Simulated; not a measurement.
CH7GeNSi can be A, `[GeH3][SiH]1CN1`, or B, `C1[NH][GeH2][SiH2]1`.

Gas-phase electronic energies from the program, PBE0-D4/def2-TZVP geometries. CCSD(T)/CBS is the MP2 limit (def2-TZVPP, def2-QZVPP) plus CCSD(T) − MP2 in def2-TZVPP, frozen cores. Functionals use def2-TZVPP. B3LYP here is the variant with VWN-RPA as its local correlation; programs differ in this. For Ge outer-core shells are correlated without core-valence functions, which leaves a few kJ/mol of doubt a bond. Scalar relativity is left out up to krypton.

(1) Which isomer does CCSD(T)/CBS put lower? Give the gap. (Best estimate.)

(2) Give E(B) − E(A) in kJ/mol with CCSD(T)/def2-TZVPP, MP2/def2-TZVPP, HF/def2-TZVPP, B3LYP, CCSD/def2-TZVPP, PBE0-D4, PBE-D4. (Best estimate.)

Largest T1 diagnostic: 0.013.

## Answers

(1) The calculation gave: B, by 34.1 kJ/mol.

(2) The program gave: CCSD(T)/def2-TZVPP -34.0, MP2/def2-TZVPP -35.2, HF/def2-TZVPP -39.4, B3LYP -26.4, CCSD/def2-TZVPP -35.1, PBE0-D4 -31.9, PBE-D4 -26.1. None reverses the order clearly.

From PBE to PBE0 (25 % exact exchange), in def2-TZVPP and without D4, E(B) − E(A) moves by −6.3 kJ/mol. In def2-TZVPP, CCSD(T) changes the Hartree–Fock value by +5.4 kJ/mol (the triples alone add +1.1 kJ/mol) and MP2 changes it by +4.2 kJ/mol.

Wall times of runs on species here (11 atoms): PBE-D4/def2-TZVPP single point (2 runs), 2.8 to 13 s each; MP2/def2-QZVPP single point (2 runs), 25 to 93 s each; PBE0-D4/def2-TZVP relaxation (2 runs), 56 s to 2.7 min each; PBE0-D4/def2-TZVP vibrational analysis, 6.3 min. They ran on 4 threads of Arm Neoverse V1 (where recorded). Some hosts were shared, and the program was a development build.
